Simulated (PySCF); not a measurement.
Geometry:
| atom | x (Å) | y (Å) | z (Å) |
| --- | --- | --- | --- |
| Al1 | -0.800 | -1.155 | 0.906 |
| C2 | -1.181 | -2.152 | -0.736 |
| C3 | -1.371 | -1.813 | 2.665 |
| N4 | 0.109 | 0.396 | 0.837 |
| Al5 | 0.840 | 1.344 | -0.506 |
| C6 | 1.749 | 3.032 | -0.096 |
| C7 | 0.699 | 0.686 | -2.347 |
| H8 | -2.194 | -2.585 | -0.707 |
| H9 | -1.095 | -1.549 | -1.652 |
| H10 | -0.485 | -3.004 | -0.840 |
| H11 | -2.052 | -1.100 | 3.162 |
| H12 | -0.513 | -1.947 | 3.345 |
| H13 | -1.898 | -2.779 | 2.604 |
| H14 | 0.248 | 0.826 | 1.752 |
| H15 | 1.253 | 3.877 | -0.606 |
| H16 | 2.789 | 3.020 | -0.468 |
| H17 | 1.784 | 3.269 | 0.979 |
| H18 | -0.345 | 0.723 | -2.704 |
| H19 | 1.024 | -0.363 | -2.442 |
| H20 | 1.301 | 1.288 | -3.046 |

Geometry: PBE0-D3(BJ)/def2-SVP; GIAO absolute shieldings from PySCF 2.14, gas phase, non-relativistic, averaged over equivalent atoms.

At B3LYP/pcSseg-1 (pcSseg-2 on Al) (236 basis functions, 31 s wall time on 1 thread of an AMD EPYC 7B13, shared host):
```json
{"atoms": "Al1/Al5", "σ (ppm)": "305.8"}
{"atoms": "C2/C3/C6/C7", "σ (ppm)": "190.4"}
{"atoms": "N4", "σ (ppm)": "162.3"}
{"atoms": "H14", "σ (ppm)": "29.19"}
{"atoms": "H8/H9/H10/H11/H12/H13/H15/H16/H17/H18/H19/H20", "σ (ppm)": "31.83"}
```

**Question.** What do these become at PBE0/pcSseg-1 (pcSseg-2 on Al)?

**Answer.** 
```tsv
atoms	σ at PBE0/pcSseg-1 (pcSseg-2 on Al)	change
Al1/Al5	316.8	+11.0
C2/C3/C6/C7	195.1	+4.7
N4	169.3	+7.0
H14	29.07	-0.12
H8/H9/H10/H11/H12/H13/H15/H16/H17/H18/H19/H20	31.70	-0.13
```

The largest change is at Al1/Al5 (aluminium bonded to 2 C, N). Cost: 236 basis functions, 52 s wall time on 1 thread of an AMD EPYC 7B13, shared host.
